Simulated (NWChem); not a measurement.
System meant: GaH3SF2; SMILES of its parts S.[F][GaH][F]

NWChem input:

```
start job
memory heap 200 mb stack 900 mb global 1100 mb
geometry units angstroms noautosym nocenter noautoz
  Ga     0.004457     0.647150    -0.330900
  H     -0.006693     1.049340    -1.824623
  F      1.460520     0.757081     0.665744
  F     -1.434619     0.762792     0.689333
  S      0.002822    -1.928347    -0.050882
  H      0.994666    -1.704676     0.843592
  H     -0.971321    -1.702523     0.862296
end
basis spherical
  Ga library def2-svp
  H library def2-svp
  F library def2-svp
  S library def2-svp
end
dft
  xc m06-2x
  iterations 150
end
property
  shielding 5 1 2 3 5 6
end
task dft property
```

End of the output:

```
 Vector   37  Occ=0.000000D+00  E= 4.531325D-02
              MO Center=  7.4D-03, -2.6D-01, -7.1D-02, r^2= 5.9D+00
   Bfn.  Coefficient  Atom+Function         Bfn.  Coefficient  Atom+Function
  ----- ------------  ---------------      ----- ------------  ---------------
    69      0.883759  5 S  s                 16      0.777256  1 Ga py
    85     -0.524386  6 H  s                 90     -0.519217  7 H  s
     5     -0.399374  1 Ga s                 77      0.376266  5 S  py
    78      0.334256  5 S  pz                68      0.324360  5 S  s
    17      0.273017  1 Ga pz                67     -0.207687  5 S  s

 center of mass
 --------------
 x =   0.01206777 y =   0.12584411 z =   0.01584976

 moments of inertia (a.u.)
 ------------------
         735.349110470358          -0.471597712620           1.483173649491
          -0.471597712620         398.032989005825         -10.729965612439
           1.483173649491         -10.729965612439         919.905847531152

     Multipole analysis of the density
     ---------------------------------

     L   x y z        total         alpha         beta         nuclear
     -   - - -        -----         -----         ----         -------
     0   0 0 0     -0.000000    -34.000000    -34.000000     68.000000

     1   1 0 0     -0.004220     -0.411311     -0.411311      0.818403
     1   0 1 0     -1.243814     -1.121830     -1.121830      0.999846
     1   0 0 1     -0.328150     -1.113611     -1.113611      1.899073

     2   2 0 0    -33.239024    -87.424550    -87.424550    141.610077
     2   1 1 0     -0.028994     -0.114809     -0.114809      0.200624
     2   1 0 1      0.011265      0.333561      0.333561     -0.655857
     2   0 2 0    -27.523153   -174.066796   -174.066796    320.610440
     2   0 1 1     -2.956334     -0.369832     -0.369832     -2.216670
     2   0 0 2    -30.681515    -44.776629    -44.776629     58.871742

          -----------------------------------------
          Chemical Shielding Tensors (GIAO, in ppm)
          -----------------------------------------

 ------------------------------------------------------------------------
  xm06: d2 not coded                    0
 ------------------------------------------------------------------------
 ------------------------------------------------------------------------
  current input line :
    25: task dft property
 ------------------------------------------------------------------------
 ------------------------------------------------------------------------
 This error has not yet been assigned to a category
 ------------------------------------------------------------------------
 For more information see the NWChem manual at https://nwchemgit.github.io

0: xm06: d2 not coded:Received an Error in Communication
```

### Question
What is wrong, and how is it mended?

### Answer
The program stopped with an error. Cause: this functional's second derivatives, which shieldings need, aren't coded here; the fix takes a hybrid GGA instead. This input runs:
```
start job
memory heap 200 mb stack 900 mb global 1100 mb
geometry units angstroms noautosym nocenter noautoz
  Ga     0.004457     0.647150    -0.330900
  H     -0.006693     1.049340    -1.824623
  F      1.460520     0.757081     0.665744
  F     -1.434619     0.762792     0.689333
  S      0.002822    -1.928347    -0.050882
  H      0.994666    -1.704676     0.843592
  H     -0.971321    -1.702523     0.862296
end
basis spherical
  * library def2-svp
end
dft
  xc pbe0
  iterations 150
end
property
  shielding 5 1 2 3 5 6
end
task dft property
```
It converges to -2523.51263 Ha (PBE0/def2-SVP, GIAO).
